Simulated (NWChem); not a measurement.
|  | SMILES | formula | geometry optimised at |
|---|---|---|---|
| A | [O+]#[C-]->[AuH] | CHAuO | PBE0/def2-SVP |
| B | [Au]([I])<-[C-]#[O+] | CAuIO | PBE0/def2-SVP |
| C | [Au](<-[C-]#[O+])[Cl] | CAuClO | PBE0/def2-SVP |
| D | [O+]#[C-]->[Au][F] | CAuFO | PBE0/def2-SVP |

Q: Rank by static isotropic polarisability, lowest first, as NWChem gives it at CAM-B3LYP/def2-SVPD; def2 core potentials past Kr.

A: D (43.0 bohr³), A (47.5 bohr³), C (59.7 bohr³), B (84.6 bohr³)
